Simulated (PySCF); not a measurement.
**Core-level binding energies of (Me2Al-mu-OMe)2**

Compound: (Me2Al-mu-OMe)2, C6H18Al2O2.
Structure used (PBE0-D3(BJ)/def2-SVP), in Å, numbered top down from 1:
```
atom  x, y, z in Å
Al1   -0.4155   -0.7000   -1.1789
C2    -1.6261    0.3026   -2.3504
C3     0.1833   -2.5172   -1.6023
O4    -0.9096   -0.5112    0.6149
C5    -2.0806   -0.9209    1.2733
Al6    0.4306    0.6576    1.1918
C7    -0.2787    2.4681    1.4454
C8     1.6441   -0.1792    2.4837
O9     0.9932    0.3659   -0.5667
C10    2.1239    0.8530   -1.2420
H11   -2.5837   -0.2236   -2.5069
H12   -1.1942    0.4598   -3.3540
H13   -1.8633    1.2979   -1.9385
H14   -0.6651   -3.2155   -1.7067
H15    0.8488   -2.9241   -0.8229
H16    0.7335   -2.5586   -2.5583
H17   -2.9005   -0.2002    1.1146
H18   -1.8997   -1.0122    2.3562
H19   -2.4048   -1.9067    0.9030
H20   -0.8686    2.5537    2.3745
H21    0.5237    3.2222    1.5194
H22   -0.9357    2.7713    0.6130
H23    1.9274   -1.2009    2.1808
H24    1.1922   -0.2494    3.4883
H25    2.5774    0.3971    2.6073
H26    1.9428    1.8657   -1.6395
H27    2.9906    0.8921   -0.5625
H28    2.3848    0.1896   -2.0819
```

Computed, not measured: PySCF, delta-SCF UKS SCAN, pcX-2 on the ionised atom, pcseg-1 elsewhere, spin-free X2C. Vertical ΔSCF values, vacuum level as zero.

List the computed XPS lines with their assignment.

```csv
atom(s),environment,level,binding energy (eV),above the level's lowest (eV),count
Al1/Al6,aluminium bonded to 2 C and 2 O,Al 1s,1565.92,0.00,2
C2/C3/C7/C8,carbon bonded to Al and 3 H,C 1s,289.12,0.00,4
O4/O9,oxygen bonded to 2 Al and C,O 1s,538.28,0.00,2
C5/C10,carbon bonded to O and 3 H,C 1s,292.70,+3.58,2
```

Lowest listed C 1s: C2/C3/C7/C8, bonded to 3 H and Al. Highest, 3.58 eV above it: C5/C10, bonded to O and 3 H.

Which effective nuclear charge Zeff reproduces each element's mean 1s value in the hydrogen-like formula E = 13.606 eV × Zeff²?

C (Z = 6): mean 290.3 eV, Zeff = 4.62, Z − Zeff = 1.38; O (Z = 8): mean 538.3 eV, Zeff = 6.29, Z − Zeff = 1.71; Al (Z = 13): mean 1565.9 eV, Zeff = 10.73, Z − Zeff = 2.27. Means run over the listed sites, weighted by atom count.

Give the binding energy of Al 1s of Al1/Al6 in hartree and in kJ/mol.

1565.92 eV = 57.5465 Eh = 151088 kJ/mol.

One atom of each set of topologically equivalent atoms was ionised and stands for the set; in this conformer not all members are related by symmetry, and their own values weren't computed. Geometry: PBE0-D3(BJ)/def2-SVP, one conformer, isolated molecule.

The PySCF run behind this (28 atoms in its input) took 69 s (wall time) on 2 threads of Intel Xeon 6975P-C, with a peak memory of 1.5 GiB. The host was shared with other jobs, which can slow a run.
